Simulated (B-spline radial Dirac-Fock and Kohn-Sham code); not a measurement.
Model: ΔSCF Dirac-Fock with Breit, self-energy and vacuum polarisation, finite nucleus, configuration average. Program: a radial B-spline solver. Free neutral atoms.

**Question.** Order these X-ray lines by photon energy, lowest first.
A. Fr Lγ1
B. Re Lβ3
C. Pt Lη
D. Au Lγ3
E. Tc Kα1
F. Md Lβ4

**Answer.** C (9968.9 eV), B (10162.9 eV), D (13810.1 eV), A (17297.2 eV), E (18365.5 eV), F (21388.3 eV).

Values without a named source are computed, but for edge energies of neutral atoms, which are taken from tables.
